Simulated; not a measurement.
Isolated molecules relaxed with PBE0-D4/def2-TZVP; ΔE leaves out vibrations. CCSD(T)/CBS adds triple-zeta CCSD(T) − MP2 to the extrapolated MP2 energy (def2 sets, frozen cores). This one scheme is used for every species. Functionals use def2-TZVPP. One conformer a species, not always the lowest.

Reaction (ligand exchange at a B–C bond): `CCB(F)Cl` + `OC(F)(F)F` → `FB(Cl)OC(F)(F)F` + `CC`

`CCB(F)Cl`:

Z-matrix (Å, degrees):
```
C
C 1 1.524
H 1 1.092 2 111.3
H 1 1.092 2 111.4 3 120.2
H 1 1.092 2 111.4 3 -120.2
B 2 1.557 1 115.5 3 -180.0
H 2 1.098 1 111.1 3 -57.4
H 2 1.098 1 111.1 3 57.5
Cl 6 1.761 2 121.6 1 -179.9
F 6 1.319 2 122.0 1 0.2
```

`OC(F)(F)F`:

```xyz
6

O     0.865    0.456   -0.484
C    -0.180   -0.241   -0.013
F    -0.018   -0.592    1.270
F    -0.313   -1.336   -0.736
F    -1.324    0.454   -0.076
H     0.969    1.259    0.039
```

`FB(Cl)OC(F)(F)F`:

Cartesian coordinates in Å:
```
F -1.806 -0.534 -0.137
B -0.996 -0.197 0.840
Cl -1.555 -0.183 2.483
O 0.303 0.151 0.602
C 0.862 0.180 -0.635
F 0.239 1.043 -1.431
F 0.832 -1.016 -1.212
F 2.121 0.556 -0.509
```

`CC`:

Cartesian coordinates in Å:
```
C 0.028 0.757 -0.054
C -0.028 -0.757 0.054
H 0.746 1.077 -0.813
H -0.945 1.174 -0.326
H 0.326 1.213 0.893
H -0.746 -1.077 0.813
H 0.945 -1.173 0.326
H -0.327 -1.213 -0.893
```

```tsv
level	ΔE (kcal/mol)
revPBE-D4	-21.1
LC-ωPBE	-21.3
```

(1) What does CCSD(T)/CBS give? (An estimate is asked.)

Largest T1 diagnostic among the species: 0.012.

Answers

(1) Computed: -22.1 kcal/mol. The listed levels differ from it by 1.0, 0.8 kcal/mol.

Leaving LDA and LC-ωPBE aside and taking each functional with its dispersion term where it has one, the values, not all of them listed here, spread over 3.1 kcal/mol, from BHLYP-D4 to PBE-D4. From BLYP to BHLYP (50 % exact exchange), in def2-TZVPP and without D4, ΔE moves by −1.2 kcal/mol. In def2-TZVPP, CCSD(T) changes the Hartree–Fock value by +2.6 kcal/mol (the triples alone add +0.2 kcal/mol) and MP2 changes it by +2.9 kcal/mol.

CCSD(T)/CBS has its own doubt, a few kJ/mol and more with outer-core shells, so smaller differences from it don't rank the levels.

Wall-clock times of runs on species here (6 to 10 atoms): revPBE-D4/def2-TZVPP single point (4 runs), 0.6 to 2.9 s each on 2 to 4 threads; PBE0-D4/def2-TZVPP single point (4 runs), 0.65 to 4.9 s each on 2 to 4 threads; PBE0-D4/def2-TZVP relaxation (4 runs), 2.7 to 23 s each on 2 to 4 threads, plus one NVIDIA H100 GPU for one of the runs; PBE0-D4/def2-TZVP vibrational analysis (4 runs), 20 s to 1.8 min each on 2 to 4 threads, plus one NVIDIA H100 GPU for one of the runs. They ran on AMD EPYC 7R13 or Arm Neoverse V2 (where recorded). Some hosts and some GPUs were shared with other jobs. The program was a development build.
